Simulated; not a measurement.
## Pulling the pair apart

The pair of HCN (SMILES C#N, atoms 1–3) and Si4H10O (SMILES [SiH3][Si](O)([SiH3])[SiH3], atoms 4–18), both closed shells, in one local arrangement (a lower one may exist), relaxed at PBE0-D4/def2-TZVP:

C1  (-0.283, 0.102, -4.068)
N2  (0.399, -0.267, -3.229)
H3  (-0.922, 0.448, -4.853)
Si4  (0.148, 2.080, 0.238)
Si5  (0.441, -0.240, 0.479)
O6  (1.531, -0.866, -0.595)
Si7  (1.237, -0.662, 2.638)
Si8  (-1.695, -1.200, 0.277)
H9  (-0.397, 2.417, -1.108)
H10  (-0.823, 2.564, 1.259)
H11  (1.426, 2.824, 0.413)
H12  (1.305, -0.751, -1.529)
H13  (1.372, -2.122, 2.893)
H14  (0.256, -0.102, 3.609)
H15  (2.555, -0.011, 2.870)
H16  (-1.667, -2.674, 0.487)
H17  (-2.606, -0.597, 1.290)
H18  (-2.276, -0.942, -1.072)
(Å)

Si4H10O is shifted rigidly along the line between the mean atom positions of the two fragments (negative: closer). Counterpoise interaction energies in kJ/mol. Computed with an electronic-structure code (basis: def2-TZVPPD); correlated methods freeze the cores.

```tsv
shift (Å)	r2SCAN-D4	wB97M-V	MP2
-0.20	-24.2	-23.6	-24.6
0.00	-27.0	-27.2	-27.9
0.10	-26.7	-27.0	-27.6
0.50	-21.2	-21.6	-22.2
1.99	-5.8	-6.1	-6.3
```

What does CCSD(T) give at these shifts? (To be estimated.)

Computed: -22.0, -26.0, -26.1, -21.3, -6.1 kJ/mol. For zero shift, CCSD(T) at an estimated basis limit (MP2 extrapolated from triple and quadruple zeta, plus CCSD(T) − MP2 in triple zeta) gives -27.5 kJ/mol. These are counterpoise interaction energies, counted from the two frozen fragments.

T1 diagnostic: at most 0.015.

For scale, one of the runs: CCSD(T)/def2-TZVPPD, 493 basis functions (an equivalent command: `dft run in.yaml --threads 6 --backend cuda`). Hardware: 6 CPU threads and a share of one NVIDIA H100, shared host. Wall time 41 s; peak host memory 1.1 GiB.
